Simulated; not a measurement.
Results of a calculation; reference values are marked as such.
Coulomb parameter of the 5f shell of neutral neptunium in the model configuration [Rn] 5f2.5 6d1 7s2 7p1.5, as a second difference U = [E(n + 0.5) + E(n - 0.5) - 2 E(n)] / (0.5)^2 with all orbitals relaxed. "Bare": the charge of the atom changes with n. "Screened": the 7p shell takes up the change at fixed total charge, which measures U(5f,5f) + U(7p,7p) - 2 U(5f,7p). Level of theory: scalar-relativistic Kohn-Sham, r2SCAN, spin-unpolarised, spherical densities, finite nucleus; meta-GGA in the generalised Kohn-Sham scheme; Fermi nuclear charge, rms radius 5.7436 fm (a radial shooting solver on a logarithmic mesh with Libxc functionals).

start: configuration [Rn] 5f2.5 6d1 7s2 7p1.5; E - E(n) (eV) 0.000
bare +0.5: configuration [Rn] 5f3 6d1 7s2 7p1.5; E - E(n) (eV) -5.279
bare -0.5: configuration [Rn] 5f2 6d1 7s2 7p1.5; E - E(n) (eV) 8.056
screened +0.5: configuration [Rn] 5f3 6d1 7s2 7p1; E - E(n) (eV) -4.690
screened -0.5: configuration [Rn] 5f2 6d1 7s2 7p2; E - E(n) (eV) 6.070

U(bare) = 11.105 eV, U(screened by 7p) = 5.521 eV, against the Slater integral F0(5f,5f) = 19.296 eV with frozen orbitals. The step up makes a negative ion, whose loosely bound charge lowers the bare value.

Run times: 5 timed runs behind this took 0.15 to 0.17 s of wall time each (median 0.16 s), on one thread (processor not recorded).
